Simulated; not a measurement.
Reactions of C2HAlF2, SMILES `C#[C][Al]([F])[F]`.

Program: an electronic-structure code. Geometries: PBE0-D4/def2-TZVP. ΔE: electronic, gas phase. CCSD(T)/CBS adds triple-zeta CCSD(T) − MP2 to the extrapolated MP2 energy (def2 sets, frozen cores). This one scheme is used for every species. DFT in def2-TZVPP. B3LYP here is the variant with VWN-RPA as its local correlation; programs differ in this. For Ga, Ge, Se outer-core shells are correlated without core-valence functions, which leaves a few kJ/mol of doubt a bond. Scalar relativity is left out up to krypton. Each species was taken in one conformer, which may not be the lowest.

| reaction | ωB97M-V (eV) | PBE-D4 (eV) | B3LYP-D4 (eV) | ωB97X-V (eV) | CCSD(T)/CBS(def2) (eV) |
| --- | --- | --- | --- | --- | --- |
| `C#[C][Al]([F])[F]` + `CC(O)(F)CO` → `C#[C][Al]([CH3])[F]` + `OCC(O)(F)F` | 1.77 | 1.69 | 1.81 | 1.77 | 1.94 |
| `C#[C][Al]([F])[F]` + `NBS` → `[F][Al]([F])[SH]` + `C#CBN` | -0.36 | -0.39 | -0.38 | -0.34 | -0.35 |
| `C#[C][Al]([F])[F]` + `CNCN` → `C#CN(C)CN` + `[F][AlH][F]` | 0.90 | 0.76 | 0.84 | 0.85 | 0.99 |
| `C#[C][Al]([F])[F]` + H₂O → `[OH][Al]([F])[F]` + acetylene | -0.73 | -0.66 | -0.74 | -0.74 | -0.71 |
| `C#[C][Al]([F])[F]` + `[F][GaH2]` → `[F][Al]([F])[F]` + `C#[C][GaH2]` | -0.51 | -0.46 | -0.49 | -0.49 | -0.62 |
| `C#[C][Al]([F])[F]` + `C[SeH]` → `C[Se][Al]([F])[F]` + acetylene | -0.52 | -0.56 | -0.52 | -0.52 | -0.54 |
| `C#[C][Al]([F])[F]` + `CO[SiH](F)[Se]C` → `C[Se][Al]([F])[F]` + `C#C[SiH](F)OC` | -0.34 | -0.34 | -0.35 | -0.34 | -0.34 |
| `C#[C][Al]([F])[F]` + `C[O][GeH]([F])[F]` → `C#[C][AlH][F]` + `C[O][Ge]([F])([F])[F]` | 1.34 | 1.33 | 1.37 | 1.30 | 1.40 |
| `C#[C][Al]([F])[F]` + `CO[SiH3]` → `[F][Al]([F])[SiH3]` + `C#COC` | 2.21 | 1.78 | 2.11 | 2.09 | 2.29 |
| `C#[C][Al]([F])[F]` + CH₃NH₂ → `C[NH][Al]([F])[F]` + acetylene | -0.31 | -0.27 | -0.32 | -0.31 | -0.31 |

Largest T1 diagnostic: 0.014, for `[F][GaH2]`.

Wall times of runs on species here (3 to 14 atoms): PBE-D4/def2-TZVPP single point (28 runs), 0.25 to 17 s each on 2 to 4 threads, plus one NVIDIA H100 GPU for 2 of the runs; PBE0-D4/def2-TZVP vibrational analysis (21 runs), 0.8 s to 3.8 min each on 2 to 4 threads. They ran on various AMD EPYC and Arm Neoverse processors (where recorded). Some hosts and some GPUs were shared with other jobs. The program was a development build.
